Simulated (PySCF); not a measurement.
## Finite-field polarisability of C⁻ (carbon, charge -1)

[He] 2s2 2p3, high-spin 4S determinant. Calculation: PySCF 2.14, in dyall-av3z (15s9p3d2f, 71 functions); the non-relativistic Hamiltonian (point nucleus). Frozen: 1s2. Energy changes in a uniform field (μhartree):

```
axis  F (au)        HF       MP2      CCSD   CCSD(T)
   x  0.0023  -102.482  -117.188  -120.194  -125.637
   x  0.0046  -411.562  -470.604  -482.786  -504.640
```

Question: Derive α along x at CCSD(T) from the two fields.

Answer: With ΔE = −αF²/2 − γF⁴/24, α = −(16 ΔE(F) − ΔE(2F))/(6F²) = 47.43 bohr³.

Question: And the mean polarisability at each level?

Answer: HF 38.69, MP2 44.25, CCSD 45.38, CCSD(T) 47.43 bohr³.

The polarisability of an anion needs two sets of diffuse s and p functions; this basis lacks them, so these values show the method and not the converged property.
